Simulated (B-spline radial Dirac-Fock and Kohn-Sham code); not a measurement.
# Ionisation of each subshell: Ra¹⁰⁺

System: radium as Ra¹⁰⁺ in the configuration 1s2 2s2 2p6 3s2 3p6 3d10 4s2 4p6 4d10 4f14 5s2 5p6 5d10; nuclear rms radius 5.7211 fm (A = 226).

Input of the calculation (task.json; shells as n, l, electrons):

```json
{"items": [{
  "Z": 88,
  "q": 10,
  "cfg": [[1, 0, 2], [2, 0, 2], [2, 1, 6], [3, 0, 2], [3, 1, 6], [3, 2, 10], [4, 0, 2], [4, 1, 6], [4, 2, 10], [4, 3, 14], [5, 0, 2], [5, 1, 6], [5, 2, 10]],
  "A": 226,
  "rrms": 5.7211,
  "do": ["binding"]
}]}
```

Launch: `python xray_run.py task.json out`

These are calculated numbers from a B-spline atomic structure program; the model is multi-electron Dirac-Fock with separately optimised hole states, Breit and Lamb-shift corrections added in first order. Correlation and solid-state effects are left out. Energies are counted from the vacuum level.

All terms are in eV, carry their sign (relaxation lowers the binding energy) and add up to the binding energy; ⟨r⟩ is the mean radius of the orbital in the initial state.

```tsv
subshell	−ε (Koopmans)	relaxation	Gaunt	retardation	self-energy	vacuum polarisation	binding energy	⟨r⟩ (bohr)
1s	104784.2	-95.85	-454.59	43.49	-285.73	66.97	104058.5	0.015
2s	19526.7	-55.66	-53.88	4.09	-45.34	10.16	19386.0	0.060
2p1/2	18777.3	-61.14	-91.47	9.07	-3.03	0.99	18631.7	0.049
2p3/2	15697.8	-55.90	-59.27	13.75	-4.05	-0.31	15592.0	0.059
3s	5023.0	-29.42	-10.39	0.76	-10.64	2.36	4975.6	0.157
3p1/2	4684.3	-30.88	-17.83	1.47	-0.98	0.25	4636.4	0.148
3p3/2	3975.5	-28.00	-11.11	2.73	-1.06	-0.09	3937.9	0.165
3d3/2	3435.0	-31.49	-7.93	0.76	0.69	-0.10	3396.9	0.143
3d5/2	3289.2	-30.52	-5.52	0.83	0.31	-0.10	3254.3	0.148
4s	1375.6	-11.01	-2.30	0.17	-2.78	0.62	1360.3	0.343
4p1/2	1224.3	-11.10	-4.04	0.32	-0.21	0.06	1209.3	0.343
4p3/2	1041.4	-9.60	-2.27	0.63	-0.24	-0.03	1029.9	0.377
4d3/2	797.3	-9.74	-1.23	0.10	0.19	-0.03	786.6	0.376
4d5/2	763.0	-9.28	-0.67	0.12	0.10	-0.03	753.2	0.387
4f5/2	441.7	-9.82	0.14	-0.08	0.16	-0.02	432.1	0.383
4f7/2	433.3	-9.58	0.38	-0.08	0.12	-0.02	424.1	0.389
5s	401.5	-2.18	-0.48	0.03	-0.65	0.15	398.4	0.736
5p1/2	343.0	-2.00	-0.81	0.06	-0.04	0.01	340.2	0.769
5p3/2	302.3	-1.56	-0.42	0.13	-0.04	-0.01	300.4	0.841
5d3/2	212.5	-1.23	-0.14	0.01	0.04	-0.01	211.2	0.944
5d5/2	206.4	-1.10	-0.05	0.01	0.02	-0.01	205.3	0.971
```

For the deepest level, K (1s), the Breit terms make up -0.395 % of the binding energy, QED -0.210 % and orbital relaxation -0.092 %.

Spin-orbit splittings: 2p 3039.7 eV, 3p 698.4 eV, 3d 142.7 eV, 4p 179.5 eV, 4d 33.33 eV, 4f 7.97 eV, 5p 39.76 eV, 5d 5.89 eV.

Going to the tabulated ground configuration of the next ion removes an electron from O5 (5d5/2), computed at 205.3 eV. NIST lists 204.9 ± 2.4 eV as the ionisation energy of this species (theoretical), -0.42 eV from the computed value, within the stated uncertainty.
